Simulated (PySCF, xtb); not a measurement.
In(Cl)3(NH3) (Cl3H3InN), SMILES N.[Cl][In]([Cl])[Cl] (of its parts, which are bonded in the computed structure), neutral, multiplicity 1.

Harmonic wavenumbers (cm⁻¹) from GFN2-xTB run with xtb at its own minimum, in rising order: 14, 65, 66, 81, 81, 88, 233, 268, 310, 310, 394, 395, 1154, 1482, 1482, 3379, 3397, 3399.

What does PySCF 2.14.0 with PBE-D3(BJ)/def2-SVP give at its own minimum? (An estimate is asked for; the answer gives what the named calculation found.)

65, 65, 88, 88, 103, 149, 317, 334, 365, 365, 566, 566, 1108, 1567, 1567, 3376, 3512, 3512. Paired by order, the mean absolute difference is 67 cm⁻¹ and the zero-point energies are 23.7 and 25.3 kcal/mol.
